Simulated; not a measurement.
System: CF2, charge 0, multiplicity 3. 
Geometry from a B3LYP-D3(BJ)/def2-TZVP optimisation:
```
C
F 1 1.3178
F 1 1.3178 2 119.61
```
Charge 0, spin multiplicity 3.

Basis-set convergence of Hartree-Fock and MP2 correlation energies (hartree) with the program. Frozen core in correlated methods unless marked; unrestricted references for open shells; no spin-orbit coupling. Non-relativistic.

| basis | functions | E(HF) | E(corr, MP2) |
|---|---|---|---|
| cc-pVDZ | 42 | -236.62136 | -0.45290 |
| cc-pVTZ | 90 | -236.70275 | -0.59985 |
| cc-pVQZ | 165 | -236.72238 | -0.65403 |

Extrapolate the correlation energy of the two largest sets (X = 3 and 4) as X^-3.

E(corr) = (64·(-0.65403) - 27·(-0.59985))/37 = -0.6936 Eh, an estimate of the basis-set limit. The largest set recovers 94.3 % of it.
